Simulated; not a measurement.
Ionisation ladder of lead, from Pb to Pb11+. Each ion is in the ground configuration listed by NIST, and IE = E(next ion) - E(this ion). Calculated with a radial shooting solver on a logarithmic mesh with Libxc functionals: Dirac Kohn-Sham, PBE, spin-unpolarised, spherical densities, point nucleus; open shells fill j = l - 1/2 first.

| species | configuration | E (hartree) | IE, Delta-SCF (eV) | -e(HOMO) (eV) | HOMO | <r> HOMO (bohr) | IE, NIST (eV) | kind | error (eV) |
|---|---|---|---|---|---|---|---|---|---|
| Pb | [Hg] 6p2 | -20928.6336 | 7.365 | 3.992 | 6p1/2 | 3.09 | 7.417 | exp. | -0.052 |
| Pb+ | [Hg] 6p1 | -20928.3630 | 14.828 | 10.936 | 6p1/2 | 2.79 | 15.032 | exp. | -0.205 |
| Pb2+ | [Hg] | -20927.8181 | 32.407 | 27.432 | 6s1/2 | 2.18 | 31.937 | exp. | +0.470 |
| Pb3+ | [Xe] 4f14 5d10 6s1 | -20926.6271 | 42.693 | 37.469 | 6s1/2 | 2.10 | 42.333 | exp. | +0.360 |
| Pb4+ | [Xe] 4f14 5d10 | -20925.0582 | 68.594 | 60.538 | 5d5/2 | 1.28 | 68.8 | semi-emp. | -0.206 |
| Pb5+ | [Xe] 4f14 5d9 | -20922.5374 | 85.250 | 76.790 | 5d5/2 | 1.24 | 83 | theory | +2.350 |
| Pb6+ | [Xe] 4f14 5d8 | -20919.4046 | 102.66 | 93.835 | 5d5/2 | 1.21 | 100 | theory | +2.6 |
| Pb7+ | [Xe] 4f14 5d7 | -20915.6319 | 120.76 | 111.60 | 5d5/2 | 1.18 | 120 | theory | +0.8 |
| Pb8+ | [Xe] 4f14 5d6 | -20911.1941 | 139.49 | 130.02 | 5d5/2 | 1.15 | 138 | theory | +1.5 |
| Pb9+ | [Xe] 4f14 5d5 | -20906.0679 | 158.81 | 149.06 | 5d5/2 | 1.13 | 158 | theory | +0.8 |
| Pb10+ | [Xe] 4f14 5d4 | -20900.2318 | 182.64 | 172.43 | 5d3/2 | 1.09 | 182 | theory | +0.6 |
| Pb11+ | [Xe] 4f14 5d3 | -20893.5198 | 203.42 | 192.94 | 5d3/2 | 1.07 | 203 | theory | +0.4 |

Reference values: NIST Atomic Spectra Database (exp. = measured, semi-emp. = semi-empirical, theory = theoretical value adopted there). Errors are taken from the NIST values before rounding. The ionisation energy per charge of the ion left behind rises most, in proportion, at Pb2+ ([Hg]), from 7.414 to 10.802 eV. Against the entries that are not theoretical the mean signed error is 0.0 % and the largest +1.5 %. Spin polarisation and multiplet splitting are left out, so open shells lie too high by an amount that depends on their filling.

Beside tabulated values, note that spin-unpolarised runs miss the spin-polarisation part of the exchange energy of open shells.

Run times: 13 timed runs behind this took 0.15 to 3 s of wall time each (median 0.16 s), on one thread (processor not recorded).
